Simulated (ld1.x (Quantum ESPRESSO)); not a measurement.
Sm (Z = 62): ultrasoft pseudisation with PBEsol, scalar-relativistic reference atom.

Input for ld1.x (Quantum ESPRESSO) 7.5:

```
&input
   title='Sm', zed=62., rel=1, dft='PBESOL', iswitch=3,
   config='[Xe] 4f6 5d1 6s1 6p0',
   nld=3, rlderiv=3.90, eminld=-5.0, emaxld=5.0, deld=0.02
 /
 &inputp
   pseudotype=3, tm=.true., lloc=-1, rcloc=3.60,
   nlcc=.true., new_core_ps=.true.,
   which_augfun='PSQ', rmatch_augfun=1.55,
   file_pseudopw='Sm.UPF', file_wfcaegen='ae.wfc', file_wfcncgen='nc.wfc', file_beta='beta', file_chi='chi', file_wfcusgen='us.wfc'
 /
6
5S  1  0   2.00   0.00  1.80  2.20  0.0
6S  2  0   1.00   0.00  1.80  2.20  0.0
5P  2  1   6.00   0.00  3.35  3.60  0.0
6P  3  1   0.00   0.00  3.35  3.60  0.0
5D  3  2   1.00   0.00  2.55  3.50  0.0
5D  3  2   0.00   1.95  2.55  3.50  0.0
 &test
   configts(1)='5s2 5p6 5d1 6s1 6p0'
 /
```

Command:

```bash
ld1.x < Sm.in > Sm.out
```

Output (shortened: banner, matrices, multipoles, cross overlaps and the repeated all-electron block are left out):

```
[... start of the log left out ...]
     s(4D/4D) =  1.000000  <r> =   0.6707  <r2> =    0.5222  r(max) =   0.5903
     s(4F/4F) =  1.000001  <r> =   1.0322  <r2> =    1.5440  r(max) =   0.6129
     s(5D/5D) =  1.000000  <r> =   3.6996  <r2> =   17.7484  r(max) =   2.2487
     s(6S/6S) =  1.000000  <r> =   4.4542  <r2> =   22.6396  r(max) =   3.7542
     s(6P/6P) =  1.000000  <r> =   6.4357  <r2> =   48.0211  r(max) =   5.1959

     ------------------------ End of All-electron run ------------------------

     --------------------- Generating US pseudopotential ---------------------

      Generating local potential from pseudized AE potential:
      Matching radius rcloc =   3.6000

      Local pseudo, rcloc= 3.571 Estimated cut-off energy=     1.88 Ry

      Computing core charge for nlcc:

       r > 1.08 : true rho core
      Core charge pseudized with two Bessel functions
      Integrated core pseudo-charge :  22.86
      Wfc-us  5S rcutus= 2.221  Estimated cut-off energy=    11.11 Ry
      Wfc-us  6S rcutus= 2.221  Estimated cut-off energy=    22.21 Ry
      Wfc-us  5P rcutus= 3.571  Estimated cut-off energy=     7.02 Ry
      Wfc-us  6P rcutus= 3.571  Estimated cut-off energy=    13.14 Ry
      Wfc-us  5D rcutus= 3.483  Estimated cut-off energy=     9.36 Ry
      Wfc-us  5D rcutus= 3.483  Estimated cut-off energy=     9.20 Ry

     Q pseudized with Bessel functions
     Expected ecutrho=     180.4858 due to l1=  1   l2=  2

 %%%%%%%%%%%%%%%%%%%%%%%%%%%%%%%%%%%%%%%%%%%%%%%%%%%%%%%%%%%%%%%%%%%%%%%%%%%%%%
     Error in routine chargeps (1):
     negative rho
 %%%%%%%%%%%%%%%%%%%%%%%%%%%%%%%%%%%%%%%%%%%%%%%%%%%%%%%%%%%%%%%%%%%%%%%%%%%%%%

     stopping ...
```

The run stopped because the spherical valence density built from the smooth waves and the augmentation charge turned negative at some radius.

The run took about 0.24 s on one core of a shared server CPU.
